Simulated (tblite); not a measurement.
Parent: `[CH3:1][N:2]([CH3:3])[SiH:4]([CH3:5])[N:6]([CH3:7])[CH3:8]` with C1–N2–Si4–C5 -173°, N2–Si4–N6–C7 -52°, C5H16N2Si.

Structures optimised with GFN2-xTB, isolated species. One conformer each, not checked by frequencies here.

```json
{"coordinate of the parent": "C1–N2", "value": "1.443 Å"}
{"coordinate of the parent": "N2–C3", "value": "1.440 Å"}
{"coordinate of the parent": "N2–Si4", "value": "1.723 Å"}
{"coordinate of the parent": "Si4–C5", "value": "1.904 Å"}
{"coordinate of the parent": "Si4–N6", "value": "1.728 Å"}
{"coordinate of the parent": "N6–C7", "value": "1.442 Å"}
{"coordinate of the parent": "N6–C8", "value": "1.438 Å"}
{"coordinate of the parent": "C1–N2–C3", "value": "111.8°"}
{"coordinate of the parent": "C1–N2–Si4", "value": "120.2°"}
{"coordinate of the parent": "C3–N2–Si4", "value": "122.2°"}
{"coordinate of the parent": "N2–Si4–C5", "value": "108.2°"}
{"coordinate of the parent": "N2–Si4–N6", "value": "104.7°"}
{"coordinate of the parent": "C5–Si4–N6", "value": "115.4°"}
{"coordinate of the parent": "Si4–N6–C7", "value": "121.1°"}
{"coordinate of the parent": "Si4–N6–C8", "value": "121.0°"}
{"coordinate of the parent": "C7–N6–C8", "value": "112.1°"}
```

Task: How does the shared frame change in `[CH3:1][N:2]([CH3:3])[Si@@H:4]([CH3:5])[N:6]([CH3:7])[SiH3:8]` with C1–N2–Si4–C5 -169°, N2–Si4–N6–C7 -57°, C4H16N2Si2? Atoms pair as C1 = C1, N2 = N2, C3 = C3, Si4 = Si4, C5 = C5, N6 = N6, C7 = C7 (parent first).

Result: 
| parent | relative | value in the relative | change |
| --- | --- | --- | --- |
| C1–N2 | C1–N2 | 1.443 Å | 0.000 |
| N2–C3 | N2–C3 | 1.441 Å | +0.001 |
| N2–Si4 | N2–Si4 | 1.724 Å | +0.001 |
| Si4–C5 | Si4–C5 | 1.898 Å | -0.006 |
| Si4–N6 | Si4–N6 | 1.745 Å | +0.017 |
| N6–C7 | N6–C7 | 1.452 Å | +0.010 |
| C1–N2–C3 | C1–N2–C3 | 112.1° | +0.3 |
| C1–N2–Si4 | C1–N2–Si4 | 120.2° | 0.0 |
| C3–N2–Si4 | C3–N2–Si4 | 122.2° | 0.0 |
| N2–Si4–C5 | N2–Si4–C5 | 108.2° | 0.0 |
| N2–Si4–N6 | N2–Si4–N6 | 105.5° | +0.8 |
| C5–Si4–N6 | C5–Si4–N6 | 112.2° | -3.2 |
| Si4–N6–C7 | Si4–N6–C7 | 116.3° | -4.8 |

Of the parent's bonds, Si4–N6 changes most (+0.017 Å). Bonds of the relative outside the shared frame: N6–Si8 1.727 Å. Point group C1 → C1.

The numbers are calculated, not measured.

Of two timed runs behind this (GFN2-xTB geometry optimisation; inputs of 24 atoms), the shorter took 1.4 s of wall time and the longer 2.4 s, on one thread of Arm Neoverse N1 or Arm Neoverse V2. The hosts were shared with other jobs.
